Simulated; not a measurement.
Mt I, configuration [Rn] 5f14 6d5 7s2 7d2 (a chosen configuration; the ground configuration is not known). Method: Dirac Kohn-Sham, OLYP, spin-unpolarised, spherical densities, point nucleus; open shells are shared between the two j in proportion to 2j + 1; computed with a radial shooting solver on a logarithmic mesh with Libxc functionals.

Spin-orbit splittings of the eigenvalues, e(l+1/2) - e(l-1/2), with zeta = 2 splitting/(2l+1) and mean radii in bohr:

shell  occ.  splitting (eV)  zeta (eV)  <r> j=l-1/2  <r> j=l+1/2
2p        6            9334       6223      0.03315      0.04605
3p        6            2245       1496       0.1037       0.1267
3d       10           395.0      158.0       0.1082       0.1145
4p        6           632.8      421.8       0.2361       0.2786
4d       10           104.7      41.86       0.2702       0.2817
4f       14           30.46      8.702       0.2613       0.2667
5p        6           177.1      118.1       0.4878       0.5729
5d       10           25.32      10.13       0.6104       0.6368
5f       14           4.947      1.414       0.7653       0.7844
6p        6           34.28      22.85        1.075        1.312
6d        5           2.693      1.077        1.726        1.835
7d        2         0.08581    0.03433        7.283        7.599

Run time: the run behind this needed 0.35 s (wall time) on one thread (processor not recorded).
